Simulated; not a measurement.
A structure drawn as `FC=CBr`, with this starting geometry:

```xyz
6

F     1.2147   -0.5128   -1.2357
C     0.6875    0.0039   -0.1674
C    -0.6073   -0.1209    0.0736
Br   -1.4639    0.7373    1.4994
H     1.4294    0.5258    0.4505
H    -1.2604   -0.6332   -0.6204
```

Total charge 0; spin multiplicity 1.

Problem. Does it keep its bonds when the program relaxes it at PBE-D4/def2-SVP and then PBE0-D4/def2-TZVP?

Solution. Yes, every drawn bond is still there and no new one forms.

Problem. Give the relaxed structure. (An estimate is asked.)

Solution. The program gave:
Z-matrix (Å, degrees):
```
C
C 1 1.319
F 1 1.333 2 120.7
H 1 1.083 2 125.7 3 180.0
Br 2 1.870 1 121.2 3 180.0
H 2 1.081 1 123.0 3 -0.0
```
All modes are real.

Atoms count as bonded under 1.1 times the sum of their covalent radii (H–H under 0.85 Å, pairs among N, O and F under 1.55 Å), and a drawn bond as lost past 1.3 times.

Wall-clock times of runs on this molecule (6 atoms): PBE0-D4/def2-SVP single point, 1.5 s; PBE0-D4/def2-TZVP relaxation, 26 s; PBE0-D4/def2-TZVP vibrational analysis, 92 s. They ran on 2 threads of Arm Neoverse V1. The hosts were shared with other jobs. The program was a development build.
